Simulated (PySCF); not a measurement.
Someone meant to run B3LYP/6-31G*, IEF-PCM(water) (PySCF) on H2AlBr, singlet, at a GFN2-xTB geometry (such geometries of metal compounds can be far from the true shape).

Input for PySCF:
```python
from pyscf import gto, scf, dft, solvent

mol = gto.M(
    atom='''
Al   -0.836494   -1.271356    0.217595
H    -0.412208   -2.322643    1.250431
H    -2.114744   -1.517977   -0.593100
Br    0.382896    0.581950   -0.099602
''',
    basis='6-31g*',
    charge=0,
    spin=0,
    verbose=4,
)

mf = dft.RKS(mol)
mf.xc = 'b3lyp'
mf = mf.PCM()
mf.with_solvent.method = 'IEF-PCM'
mf.with_solvent.eps = 1.78
mf.kernel()
```

It wrote (shortened):

```
PySCF version 2.14.0

[INPUT] verbose = 4
[INPUT] num. atoms = 4
[INPUT] num. electrons = 50
[INPUT] charge = 0
[INPUT] spin (= nelec alpha-beta = 2S) = 0
[INPUT] symmetry False subgroup None
[INPUT] Mole.unit = angstrom
[INPUT] Symbol           X                Y                Z      unit          X                Y                Z       unit  Magmom
[INPUT]  1 Al    -0.836494000000  -1.271356000000   0.217595000000 AA   -1.580744564842  -2.402514646823   0.411194956075 Bohr   0.0
[INPUT]  2 H     -0.412208000000  -2.322643000000   1.250431000000 AA   -0.778960226355  -4.389159155138   2.362972127666 Bohr   0.0
[INPUT]  3 H     -2.114744000000  -1.517977000000  -0.593100000000 AA   -3.996286983567  -2.868560793389  -1.120796564480 Bohr   0.0
[INPUT]  4 Br     0.382896000000   0.581950000000  -0.099602000000 AA    0.723568574191   1.099726118191  -0.188220501459 Bohr   0.0

nuclear repulsion = 127.835540710567
number of shells = 24
number of NR pGTOs = 154
number of NR cGTOs = 54
basis = 6-31g*
ecp = {}

******** <class 'pyscf.solvent._attach_solvent.PCMRKS'> ********
method = PCMRKS
initial guess = minao
damping factor = 0
level_shift factor = 0
DIIS = <class 'pyscf.scf.diis.CDIIS'>
diis_start_cycle = 1
diis_space = 8
diis_damp = 0
SCF conv_tol = 1e-09
SCF conv_tol_grad = None
SCF max_cycles = 50
direct_scf = True
direct_scf_tol = 1e-13
XC library pyscf.dft.libxc version 7.1.2
    S. Lehtola, C. Steigemann, M. J. T. Oliveira, and M. A. L. Marques,  SoftwareX 7, 1–5 (2018)
XC functionals = b3lyp
    P. J. Stephens, F. J. Devlin, C. F. Chabalowski, and M. J. Frisch,  J. Phys. Chem. 98, 11623 (1994)
radial grids:
    Treutler-Ahlrichs [JCP 102, 346 (1995); DOI:10.1063/1.469408] (M4) radial grids

becke partition: Becke, JCP 88, 2547 (1988); DOI:10.1063/1.454033
pruning grids: <function nwchem_prune>
grids dens level: 3
symmetrized grids: False
atomic radii adjust function: <function treutler_atomic_radii_adjust>
small_rho_cutoff = 0
******** <class 'pyscf.solvent.pcm.PCM'> (In testing) ********

WARN: PCM is an experimental feature. It is still in testing.
Features and APIs may be changed in the future.

lebedev_order = 29 (302 grids per sphere)
eps = 1.78
frozen = False
Set gradient conv threshold to 3.16228e-05
Initial guess from minao.
tot grids = 59224
PCM E_diel = -0.000275429953081116
Solvent Energy = -0.000275429953081116
init E= -2816.45795983947
  HOMO = -0.315196308628899  LUMO = -0.0737759726607941  gap/eV = 6.56938
PCM E_diel = -0.00381912512657184
Solvent Energy = -0.00381912512657184
cycle= 1 E= -2817.54451081297  delta_E= -1.09  |g|= 0.203  |ddm|= 1.68
  HOMO = -0.268912499002821  LUMO = -0.0697738771288519  gap/eV = 5.41884
PCM E_diel = -0.00128008628330628
Solvent Energy = -0.00128008628330628
cycle= 2 E= -2817.54827915972  delta_E= -0.00377  |g|= 0.169  |ddm|= 0.614
  HOMO = -0.292984270855378  LUMO = -0.0607550340614527  gap/eV = 6.31928
PCM E_diel = -0.00241496653602006
Solvent Energy = -0.00241496653602006
cycle= 3 E= -2817.55886391154  delta_E= -0.0106  |g|= 0.0525  |ddm|= 0.335
  HOMO = -0.292322939220947  LUMO = -0.0615867120096683  gap/eV = 6.27865
PCM E_diel = -0.00226962835206667
Solvent Energy = -0.00226962835206667
cycle= 4 E= -2817.55926518726  delta_E= -0.000401  |g|= 0.00363  |ddm|= 0.0442
  HOMO = -0.292553625008645  LUMO = -0.0619278774607457  gap/eV = 6.27565
PCM E_diel = -0.00224433784077162
Solvent Energy = -0.00224433784077162
cycle= 5 E= -2817.55926908758  delta_E= -3.9e-06  |g|= 0.000925  |ddm|= 0.0058
  HOMO = -0.292461734658192  LUMO = -0.0618497254078241  gap/eV = 6.27527
PCM E_diel = -0.00224822077295066
Solvent Energy = -0.00224822077295066
cycle= 6 E= -2817.55926933568  delta_E= -2.48e-07  |g|= 0.000153  |ddm|= 0.00121
  HOMO = -0.292471110869236  LUMO = -0.0618493356711847  gap/eV = 6.27554
PCM E_diel = -0.0022479295345676
Solvent Energy = -0.0022479295345676
cycle= 7 E= -2817.55926934356  delta_E= -7.88e-09  |g|= 1.83e-05  |ddm|= 0.000236
  HOMO = -0.292465929082121  LUMO = -0.0618462281205003  gap/eV = 6.27548
PCM E_diel = -0.00224798068588046
Solvent Energy = -0.00224798068588046
cycle= 8 E= -2817.5592693437  delta_E= -1.35e-10  |g|= 2.63e-06  |ddm|= 4.03e-05
  HOMO = -0.29246661178121  LUMO = -0.061847211933431  gap/eV = 6.27547
PCM E_diel = -0.00224794547896853
Solvent Energy = -0.00224794547896853
Extra cycle  E= -2817.55926934369  delta_E= 6.82e-12  |g|= 1.98e-06  |ddm|= 8.49e-06
converged SCF energy = -2817.55926934369
```

**Question.** Diagnose this run.

**Answer.** The optical dielectric constant of water was typed for the static one. The run ends without an error, but with the wrong result: -2817.55927 Eh against -2817.56381 Eh for the correct input (2.85 kcal/mol). Mend: 78.3553.
```diff
 mf.with_solvent.method = 'IEF-PCM'
-mf.with_solvent.eps = 1.78
+mf.with_solvent.eps = 78.3553
 mf.kernel()
```
